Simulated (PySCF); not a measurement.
Ga(H)2(OH)(OH2) (GaH₅O₂), SMILES O.[GaH2][OH] (of its parts, which are bonded in the computed structure), neutral, multiplicity 1.

Coordinates come from a B3LYP-D3(BJ)/def2-SVP optimisation.

The numbers are results of B3LYP-D3(BJ)/def2-SVP (PySCF), not measurements.

Frequencies are harmonic and unscaled.

### Question
List the normal modes with their intensities. (The exact figures need the calculation; the answer reports its results.)

### Answer

```json
[
 {"mode": "1", "ν (cm⁻¹)": "219", "IR (km/mol)": "43.2", "Raman (Å⁴/amu)": "0.4", "depolarisation": "0.75", "moving atoms (share of kinetic energy)": "O 74 %, H 17 %, Ga 9 %"},
 {"mode": "2", "ν (cm⁻¹)": "266", "IR (km/mol)": "11.4", "Raman (Å⁴/amu)": "0.9", "depolarisation": "0.55", "moving atoms (share of kinetic energy)": "O 60 %, Ga 21 %, H 19 %"},
 {"mode": "3", "ν (cm⁻¹)": "316", "IR (km/mol)": "132.3", "Raman (Å⁴/amu)": "1.1", "depolarisation": "0.74", "moving atoms (share of kinetic energy)": "H 80 %, O 18 %"},
 {"mode": "4", "ν (cm⁻¹)": "409", "IR (km/mol)": "14.6", "Raman (Å⁴/amu)": "10.7", "depolarisation": "0.75", "moving atoms (share of kinetic energy)": "H 96 %"},
 {"mode": "5", "ν (cm⁻¹)": "434", "IR (km/mol)": "38.1", "Raman (Å⁴/amu)": "3.4", "depolarisation": "0.75", "moving atoms (share of kinetic energy)": "H 89 %, O 10 %"},
 {"mode": "6", "ν (cm⁻¹)": "484", "IR (km/mol)": "36.9", "Raman (Å⁴/amu)": "10.6", "depolarisation": "0.73", "moving atoms (share of kinetic energy)": "H 95 %"},
 {"mode": "7", "ν (cm⁻¹)": "613", "IR (km/mol)": "95.0", "Raman (Å⁴/amu)": "6.1", "depolarisation": "0.31", "moving atoms (share of kinetic energy)": "O 47 %, H 43 %, Ga 10 %"},
 {"mode": "8", "ν (cm⁻¹)": "626", "IR (km/mol)": "190.2", "Raman (Å⁴/amu)": "6.3", "depolarisation": "0.37", "moving atoms (share of kinetic energy)": "H 50 %, O 40 %, Ga 9 %"},
 {"mode": "9", "ν (cm⁻¹)": "686", "IR (km/mol)": "81.9", "Raman (Å⁴/amu)": "6.0", "depolarisation": "0.74", "moving atoms (share of kinetic energy)": "H 93 %"},
 {"mode": "10", "ν (cm⁻¹)": "743", "IR (km/mol)": "110.4", "Raman (Å⁴/amu)": "13.8", "depolarisation": "0.73", "moving atoms (share of kinetic energy)": "H 96 %"},
 {"mode": "11", "ν (cm⁻¹)": "788", "IR (km/mol)": "136.7", "Raman (Å⁴/amu)": "4.3", "depolarisation": "0.75", "moving atoms (share of kinetic energy)": "H 89 %, O 10 %"},
 {"mode": "12", "ν (cm⁻¹)": "914", "IR (km/mol)": "274.4", "Raman (Å⁴/amu)": "3.9", "depolarisation": "0.60", "moving atoms (share of kinetic energy)": "H 93 %"},
 {"mode": "13", "ν (cm⁻¹)": "1603", "IR (km/mol)": "63.1", "Raman (Å⁴/amu)": "4.7", "depolarisation": "0.74", "moving atoms (share of kinetic energy)": "H 94 %"},
 {"mode": "14", "ν (cm⁻¹)": "1964", "IR (km/mol)": "239.6", "Raman (Å⁴/amu)": "77.7", "depolarisation": "0.32", "moving atoms (share of kinetic energy)": "H 98 %"},
 {"mode": "15", "ν (cm⁻¹)": "1965", "IR (km/mol)": "113.2", "Raman (Å⁴/amu)": "202.6", "depolarisation": "0.14", "moving atoms (share of kinetic energy)": "H 99 %"},
 {"mode": "16", "ν (cm⁻¹)": "3371", "IR (km/mol)": "269.2", "Raman (Å⁴/amu)": "43.1", "depolarisation": "0.13", "moving atoms (share of kinetic energy)": "H 95 %"},
 {"mode": "17", "ν (cm⁻¹)": "3825", "IR (km/mol)": "101.4", "Raman (Å⁴/amu)": "64.3", "depolarisation": "0.28", "moving atoms (share of kinetic energy)": "H 94 %"},
 {"mode": "18", "ν (cm⁻¹)": "3858", "IR (km/mol)": "41.5", "Raman (Å⁴/amu)": "110.0", "depolarisation": "0.26", "moving atoms (share of kinetic energy)": "H 94 %"}
]
```
